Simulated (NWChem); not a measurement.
System: C3H2F2O2; SMILES C=C1OC(O1)(F)F

NWChem printed, in part:

```
             Northwest Computational Chemistry Package (NWChem) 7.3.0
             --------------------------------------------------------

                             Geometry "geometry" -> ""
                             -------------------------

 Output coordinates in angstroms (scale by  1.889725989 to convert to a.u.)

  No.       Tag          Charge          X              Y              Z
 ---- ---------------- ---------- -------------- -------------- --------------
    1 C                    6.0000     0.00000000     0.00000000     2.47846700
    2 C                    6.0000     0.00000000     0.00000000     1.16007600
    3 O                    8.0000     1.00947900     0.00000000     0.22551800
    4 C                    6.0000     0.00000000     0.00000000    -0.72814700
    5 F                    9.0000     0.00000000     1.06538400    -1.49998600
    6 F                    9.0000     0.00000000    -1.06538400    -1.49998600
    7 O                    8.0000    -1.00947900     0.00000000     0.22551800
    8 H                    1.0000     0.94646000     0.00000000     3.01621900
    9 H                    1.0000    -0.94646000     0.00000000     3.01621900

 Effective nuclear repulsion energy (a.u.)     326.3438640855

  pbe96 is a nonlocal functional; adding pw91lda local functional.
                              NWChem Property Module
                              ----------------------

  itol2e modified to match energy
  convergence criterion.

                                 NWChem DFT Module
                                 -----------------

 Summary of "ao basis" -> "ao basis" (spherical)
 ------------------------------------------------------------------------------
       Tag                 Description            Shells   Functions and Types
 ---------------- ------------------------------  ------  ---------------------
 C                          pcsseg-1                 7       17   3s3p1d
 O                          pcsseg-1                 7       17   3s3p1d
 F                          pcsseg-1                 7       17   3s3p1d
 H                          pcsseg-1                 3        5   2s1p

  itol2e modified to match energy
  convergence criterion.

            General Information
            -------------------
          SCF calculation type: DFT
          Wavefunction type:  closed shell.
          No. of atoms     :     9
          No. of electrons :    54
           Alpha electrons :    27
            Beta electrons :    27
          Charge           :     0
          Spin multiplicity:     1
          Use of symmetry is: off; symmetry adaption is: off
          Maximum number of iterations: 150
          AO basis - number of functions:   129
                     number of shells:    55
          Convergence on energy requested:  1.00D-07
          Convergence on density requested:  1.00D-05
          Convergence on gradient requested:  5.00D-04

              XC Information
              --------------
          PerdewBurkeErnzerhof Exchange Functional  1.000
            Perdew 1991 LDA Correlation Functional  1.000 local
           PerdewBurkeErnz. Correlation Functional  1.000 non-local

             Grid Information
             ----------------
          Grid used for XC integration:  fine
          Radial quadrature: Mura-Knowles
          Angular quadrature: Lebedev.
          Tag              B.-S. Rad. Rad. Pts. Rad. Cut. Ang. Pts.
          ---              ---------- --------- --------- ---------
          C                   0.70       70          11.0       590
          O                   0.60       70          10.0       590
          F                   0.50       70          12.0       590
          H                   0.35       60          11.0       590
          Grid pruning is: on
          Number of quadrature shells:   610
          Spatial weights used:  Erf1

      Superposition of Atomic Density Guess
      -------------------------------------

 Sum of atomic energies:        -462.18253152

      Non-variational initial energy
      ------------------------------

 Total energy =    -465.532435
 1-e energy   =   -1286.107209
 2-e energy   =     494.230910
 HOMO         =      -0.276328
 LUMO         =       0.090608

   convergence    iter        energy       DeltaE   RMS-Dens  Diis-err
 ---------------- ----- ----------------- --------- --------- ---------
 d= 0,ls=0.0,diis     1   -464.8237149229 -7.91D+02  1.45D-02  2.89D+00
 d= 0,ls=0.0,diis     2   -464.2094778786  6.14D-01  1.03D-02  1.00D+01
 d= 0,ls=0.0,diis     3   -465.0863430355 -8.77D-01  3.52D-03  1.44D-01
 d= 0,ls=0.0,diis     4   -465.0774538321  8.89D-03  2.01D-03  2.12D-01
 d= 0,ls=0.0,diis     5   -465.1033147296 -2.59D-02  2.89D-04  6.41D-03
  Resetting Diis
 d= 0,ls=0.0,diis     6   -465.1038116452 -4.97D-04  8.49D-05  1.46D-04
 d= 0,ls=0.0,diis     7   -465.1038299538 -1.83D-05  3.59D-05  7.85D-06
 d= 0,ls=0.0,diis     8   -465.1038279597  1.99D-06  2.27D-05  2.59D-05
 d= 0,ls=0.0,diis     9   -465.1038307853 -2.83D-06  4.49D-06  1.00D-06
 d= 0,ls=0.0,diis    10   -465.1038308774 -9.20D-08  1.57D-06  9.17D-08

         Total DFT energy =     -465.103830877374
      One electron energy =    -1287.336455813590
           Coulomb energy =      550.554008875318
    Exchange-Corr. energy =      -54.665248024587
 Nuclear repulsion energy =      326.343864085485

 Numeric. integr. density =       54.000000330147

                       DFT Final Molecular Orbital Analysis
                       ------------------------------------

 Vector   25  Occ=2.000000D+00  E=-3.446348D-01
              MO Center=  1.1D-08,  7.8D-10,  1.7D-01, r^2= 2.2D+00
   Bfn.  Coefficient  Atom+Function         Bfn.  Coefficient  Atom+Function
  ----- ------------  ---------------      ----- ------------  ---------------
    41      0.336815  3 O  px               109      0.336815  7 O  px
    44      0.292681  3 O  px               112      0.292681  7 O  px
    38      0.176129  3 O  px               106      0.176129  7 O  px
    58     -0.148486  4 C  px                24     -0.126589  2 C  px
    75      0.083238  5 F  px                92      0.083238  6 F  px

 Vector   26  Occ=2.000000D+00  E=-3.156305D-01
              MO Center= -2.6D-09,  2.2D-09,  8.9D-02, r^2= 1.8D+00
   Bfn.  Coefficient  Atom+Function         Bfn.  Coefficient  Atom+Function
  ----- ------------  ---------------      ----- ------------  ---------------
    42      0.347964  3 O  py               110     -0.347964  7 O  py
    45      0.330939  3 O  py               113     -0.330939  7 O  py
    39      0.182205  3 O  py               107     -0.182205  7 O  py
    75     -0.116935  5 F  px                92      0.116935  6 F  px
    78     -0.103520  5 F  px                95      0.103520  6 F  px

 Vector   27  Occ=2.000000D+00  E=-2.326593D-01
              MO Center=  3.4D-09,  1.2D-10,  1.6D+00, r^2= 2.3D+00
   Bfn.  Coefficient  Atom+Function         Bfn.  Coefficient  Atom+Function
  ----- ------------  ---------------      ----- ------------  ---------------
     8      0.342853  1 C  py                11      0.314712  1 C  py
    25      0.245747  2 C  py                42     -0.176796  3 O  py
   110     -0.176796  7 O  py                45     -0.175658  3 O  py
   113     -0.175658  7 O  py                28      0.168334  2 C  py
     5      0.163074  1 C  py                22      0.114019  2 C  py

 Vector   28  Occ=0.000000D+00  E=-1.762024D-02
              MO Center=  7.0D-10, -1.9D-09,  1.6D+00, r^2= 2.3D+00
   Bfn.  Coefficient  Atom+Function         Bfn.  Coefficient  Atom+Function
  ----- ------------  ---------------      ----- ------------  ---------------
    28     -0.662749  2 C  py                11      0.654405  1 C  py
    25     -0.454174  2 C  py                 8      0.296158  1 C  py
    22     -0.204442  2 C  py                45      0.189050  3 O  py
   113      0.189050  7 O  py                62      0.163291  4 C  py
     5      0.149200  1 C  py                42      0.135687  3 O  py

 Vector   29  Occ=0.000000D+00  E= 2.726567D-02
              MO Center=  4.4D-09, -1.4D-10,  1.4D+00, r^2= 4.5D+00
   Bfn.  Coefficient  Atom+Function         Bfn.  Coefficient  Atom+Function
  ----- ------------  ---------------      ----- ------------  ---------------
   121      0.871928  8 H  s                126     -0.871928  9 H  s
    10     -0.544990  1 C  px                37      0.495986  3 O  s
   105     -0.495986  7 O  s                 27     -0.434362  2 C  px
    24     -0.344070  2 C  px                61     -0.337919  4 C  px
    58     -0.301819  4 C  px               120      0.199695  8 H  s

 Vector   30  Occ=0.000000D+00  E= 4.382580D-02
              MO Center= -1.6D-08, -6.7D-10,  2.9D+00, r^2= 4.8D+00
   Bfn.  Coefficient  Atom+Function         Bfn.  Coefficient  Atom+Function
  ----- ------------  ---------------      ----- ------------  ---------------
   121      1.256293  8 H  s                126      1.256293  9 H  s
     3     -1.028285  1 C  s                 12     -0.847481  1 C  pz
    29     -0.608696  2 C  pz                20     -0.264675  2 C  s
    37     -0.263264  3 O  s                105     -0.263264  7 O  s
     2     -0.248701  1 C  s                  1      0.117894  1 C  s

     Multipole analysis of the density
     ---------------------------------

     L   x y z        total         alpha         beta         nuclear
     -   - - -        -----         -----         ----         -------
     0   0 0 0     -0.000000    -27.000000    -27.000000     54.000000

     1   1 0 0      0.000000      0.000000      0.000000      0.000000
     1   0 1 0      0.000000      0.000000      0.000000      0.000000
     1   0 0 1      0.385806      0.095248      0.095248      0.195311

     2   2 0 0    -28.984709    -46.803949    -46.803949     64.623189
     2   1 1 0      0.000000      0.000000      0.000000      0.000000
     2   1 0 1      0.000000      0.000000      0.000000      0.000000
     2   0 2 0    -29.669508    -51.314560    -51.314560     72.959612
     2   0 1 1     -0.000000     -0.000000     -0.000000      0.000000
     2   0 0 2    -25.740540   -205.030616   -205.030616    384.320692

          -----------------------------------------
          Chemical Shielding Tensors (GIAO, in ppm)
          -----------------------------------------

                                NWChem CPHF Module
                                ------------------

  scftype          =     RHF
  nclosed          =       27
  nopen            =        0
  variables        =     2754
  # of vectors     =        3
  tolerance        = 0.10D-03
  level shift      = 0.00D+00
  max iterations   =       50
  max subspace     =       30

 SCF residual:    7.9358378484778737E-005

Iterative solution of linear equations
  No. of variables     2754
  No. of equations        3
  Maximum subspace       30
        Iterations       50
       Convergence  1.0D-04

   iter   nsub   residual    time
   ----  ------  --------  ---------
     1      3    3.15D-05      35.4

      Atom:    1  C
        Diamagnetic
    255.3175     -0.0000      0.0000
     -0.0000    240.1294     -0.0000
      0.0000     -0.0000    271.6399

        Paramagnetic
   -202.5785     -0.0000     -0.0000
     -0.0000    -73.5390      0.0000
     -0.0000      0.0000   -131.2261

        Total Shielding Tensor
     52.7390     -0.0000     -0.0000
     -0.0000    166.5904      0.0000
     -0.0000      0.0000    140.4138

           isotropic =     119.9144
          anisotropy =      70.0140

          Principal Components and Axis System
                 1           2           3
              166.5904    140.4138     52.7390

      1        -0.0000     -0.0000      1.0000
      2         1.0000     -0.0000      0.0000
      3         0.0000      1.0000      0.0000

      Atom:    2  C
        Diamagnetic
    261.9468     -0.0000      0.0000
     -0.0000    234.2411     -0.0000
      0.0000     -0.0000    268.3233

        Paramagnetic
   -342.2717      0.0000     -0.0000
      0.0000   -155.0925      0.0000
     -0.0000      0.0000   -212.7109

        Total Shielding Tensor
    -80.3249      0.0000     -0.0000
      0.0000     79.1486      0.0000
     -0.0000      0.0000     55.6124

           isotropic =      18.1454
          anisotropy =    -147.7053

          Principal Components and Axis System
                 1           2           3
              -80.3249     79.1486     55.6124

      1         1.0000      0.0000     -0.0000
      2        -0.0000      1.0000     -0.0000
      3         0.0000      0.0000      1.0000

      Atom:    3  O
        Diamagnetic
    394.7749      0.0000      0.6018
      0.0000    375.1770     -0.0000
      0.6018     -0.0000    410.0884

        Paramagnetic
   -289.4770     -0.0000     17.4224
     -0.0000   -267.1056      0.0000
     17.4224      0.0000   -299.8854

        Total Shielding Tensor
    105.2979      0.0000     18.0242
      0.0000    108.0713      0.0000
     18.0242      0.0000    110.2030

           isotropic =     107.8574
          anisotropy =      27.1250

          Principal Components and Axis System
                 1           2           3
              125.9407    108.0713     89.5602

      1         0.6577      0.0000      0.7533
      2         0.0000      1.0000     -0.0000
      3         0.7533     -0.0000     -0.6577

      Atom:    4  C
        Diamagnetic
    240.3221      0.0000      0.0000
      0.0000    241.1454      0.0000
      0.0000      0.0000    249.8295

        Paramagnetic
   -206.6268     -0.0000      0.0000
     -0.0000   -161.1943     -0.0000
      0.0000     -0.0000   -216.9285

        Total Shielding Tensor
     33.6953     -0.0000      0.0000
     -0.0000     79.9511     -0.0000
      0.0000     -0.0000     32.9010

           isotropic =      48.8491
          anisotropy =      46.6530

          Principal Components and Axis System
                 1           2           3
               79.9511     33.6953     32.9010

      1        -0.0000      1.0000     -0.0000
      2         1.0000      0.0000      0.0000
      3        -0.0000      0.0000      1.0000

      Atom:    5  F
        Diamagnetic
    464.7996      0.0000     -0.0000
      0.0000    483.3896    -12.8168
     -0.0000    -12.8168    475.6283

        Paramagnetic
   -277.5754      0.0000     -0.0000
      0.0000   -207.0719    -40.6957
     -0.0000    -40.6957   -232.3524

        Total Shielding Tensor
    187.2242      0.0000     -0.0000
      0.0000    276.3176    -53.5126
     -0.0000    -53.5126    243.2759

           isotropic =     235.6059
          anisotropy =     120.2934

          Principal Components and Axis System
                 1           2           3
              315.8015    203.7920    187.2242

      1         0.0000     -0.0000      1.0000
      2         0.8047      0.5937      0.0000
      3        -0.5937      0.8047      0.0000

      Atom:    6  H
        Diamagnetic
     33.5201     -0.0000      8.3435
     -0.0000     20.7240     -0.0000
      8.3435     -0.0000     33.2919

        Paramagnetic
     -7.0505      0.0000     -6.4233
      0.0000      4.4807      0.0000
     -6.4233      0.0000     -2.9759

        Total Shielding Tensor
     26.4696     -0.0000      1.9201
     -0.0000     25.2046     -0.0000
      1.9201     -0.0000     30.3160

           isotropic =      27.3301
          anisotropy =       5.6706

          Principal Components and Axis System
                 1           2           3
               31.1105     25.6751     25.2046

      1         0.3823      0.9240     -0.0000
      2        -0.0000      0.0000      1.0000
      3         0.9240     -0.3823      0.0000
```

Level: PBE/pcSseg-1, GIAO. All runs use the structure optimised with PBE0/def2-SVP. The output numbers the shielded atoms by their place in the input's list. The printed shielding anisotropy is the first printed principal value minus the mean of the other two.

Which NWChem input produces such a log?

This is not unique; one that fits is the input that was run:
```
start job
memory heap 200 mb stack 900 mb global 1100 mb
geometry units angstroms noautosym nocenter noautoz
  C      0.000000     0.000000     2.478467
  C      0.000000     0.000000     1.160076
  O      1.009479     0.000000     0.225518
  C      0.000000     0.000000    -0.728147
  F      0.000000     1.065384    -1.499986
  F      0.000000    -1.065384    -1.499986
  O     -1.009479     0.000000     0.225518
  H      0.946460     0.000000     3.016219
  H     -0.946460     0.000000     3.016219
end
basis spherical
  C library pcsseg-1
  O library pcsseg-1
  F library pcsseg-1
  H library pcsseg-1
end
dft
  xc xpbe96 cpbe96
  iterations 150
end
property
  shielding 6 1 2 3 4 5 8
end
task dft property
```
